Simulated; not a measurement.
ZrCp2MeH (C11H14Zr), 26 atoms. Hardware: 4 threads of Arm Neoverse V2 on a shared host.

In the def2 sets Zr takes a core potential; there is no spin–orbit coupling. Correlated methods freeze 11 core orbitals; core or outer-core shells of Zr are correlated, in sets that lack core-valence functions.

(1) How many basis functions does each of these runs have, and roughly what does it cost? PBE0-D4/def2-SVP, charge -1 doublet at the geometry of the charge 0 singlet, energy; revPBE-D4/def2-TZVP, charge 0 singlet, energy, from earlier orbitals; r2SCAN-D4/def2-TZVP, charge 0 singlet, energy, from earlier orbitals; MP2/def2-SVP, charge 0 singlet, energy, from earlier orbitals; PBE-D4/def2-SVP, charge -1 doublet at the geometry of the charge 0 singlet, energy, from earlier orbitals; BHLYP-D4/def2-TZVP, charge 0 singlet, energy, from earlier orbitals; r2SCAN-D4/def2-SVP, charge 0 triplet at the geometry of the charge 0 singlet, energy, from earlier orbitals; r2SCAN-D4/def2-SVP, charge 0 singlet, relaxation, 28 steps; PBE-D4/def2-SVP, charge 1 doublet at the geometry of the charge 0 singlet, energy, from earlier orbitals; BHLYP-D4/def2-SVP, charge 1 doublet at the geometry of the charge 0 singlet, energy, from earlier orbitals; PBE0-D4/def2-SVP, charge 1 doublet at the geometry of the charge 0 singlet, energy; PBE-D4/def2-SVP, charge 0 singlet, energy, from earlier orbitals.

## Answers

(1) Other jobs shared the machine, so times can vary by a factor of up to 3. A dash marks memory too small to be measured apart from the calling script's.

```
                                                                                                        run  functions  fitting or Cholesky vectors  wall time  peak host memory (GiB)
                                           PBE-D4/def2-SVP, charge 0 singlet, energy, from earlier orbitals        255                         2828      6.5 s                       –
                                              MP2/def2-SVP, charge 0 singlet, energy, from earlier orbitals        255                         2656       10 s                       1
                                       revPBE-D4/def2-TZVP, charge 0 singlet, energy, from earlier orbitals        465                         2917       13 s                     1.3
  PBE-D4/def2-SVP, charge -1 doublet at the geometry of the charge 0 singlet, energy, from earlier orbitals        255                         2828       15 s                       –
   PBE-D4/def2-SVP, charge 1 doublet at the geometry of the charge 0 singlet, energy, from earlier orbitals        255                         2828       21 s                       –
                                       r2SCAN-D4/def2-TZVP, charge 0 singlet, energy, from earlier orbitals        465                         2917       26 s                     1.4
                                        BHLYP-D4/def2-TZVP, charge 0 singlet, energy, from earlier orbitals        465                         3481       29 s                     2.7
                        PBE0-D4/def2-SVP, charge -1 doublet at the geometry of the charge 0 singlet, energy        255                         2903       32 s                     1.7
r2SCAN-D4/def2-SVP, charge 0 triplet at the geometry of the charge 0 singlet, energy, from earlier orbitals        255                         2828       38 s                       –
 BHLYP-D4/def2-SVP, charge 1 doublet at the geometry of the charge 0 singlet, energy, from earlier orbitals        255                         3124       45 s                     1.8
                         PBE0-D4/def2-SVP, charge 1 doublet at the geometry of the charge 0 singlet, energy        255                         2903       78 s                     2.6
                                                 r2SCAN-D4/def2-SVP, charge 0 singlet, relaxation, 28 steps        255                         2828    4.2 min                       –
```
